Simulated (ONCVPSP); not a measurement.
# Debugging a pseudopotential input (lithium, ONCVPSP 4.0.1)

Command:

```bash
oncvpsp.x < Li.dat > Li.out
```

Input:

```
# ATOM AND REFERENCE CONFIGURATION
# atsym  z   nc   nv     iexc    psfile
  Li 3.00    1    1        4      upf
#
#   n    l    f
    1    0    2.00
    2    1    1.00
#
# PSEUDOPOTENTIAL AND OPTIMIZATION
# lmax
    1
#
#   l,   rc,      ep,       ncon, nbas, qcut
    0    3.85    0.33    4    8    2.00
    1    4.00    0.00    2    9    1.70
#
# LOCAL POTENTIAL
# lloc, lpopt,  rc(5),   dvloc0
    4    5    3.35    0.00
#
# VANDERBILT-KLEINMAN-BYLANDER PROJECTORs
# l, nproj, debl
    0    2    0.60
    1    2    2.00
#
# MODEL CORE CHARGE
# icmod, fcfact, rcfact
    1    0.55    0.00
#
# LOG DERIVATIVE ANALYSIS
# epsh1, epsh2, depsh
   -2.00    5.00    0.02
#
# OUTPUT GRID
# rlmax, drl
    6.00    0.01
#
# TEST CONFIGURATIONS
# ncnf
    2
# nvcnf
#   n    l    f
    2
    2    1    0.00
    2    0    1.00
#
    2
    2    1    0.00
    2    0    0.50
#
```

This is an input that runs to its end, with one change: ncon of l = 1 set to 2. The unchanged file is no sound one. Note: no bound ghost flagged but for a GHOST(-) flag that falls on a real empty level of the atom; GHOST(+) flagged for p at 56.2 eV.

How does the run end?

The program refuses the input: "test_data: must have 3 <= ncon <= 5, l= 1".

```
ONCVPSP  (Optimized Norm-Conservinng Vanderbilt PSeudopotential)
scalar-relativistic version 4.0.1

test_data: must have 3 <= ncon <= 5, l=   1
test_data: must have ncon+3 <= nbas <= ncon+5, l=   1
 for nproj=2
ERROR: test_data found   2 ERROR; stopping
```
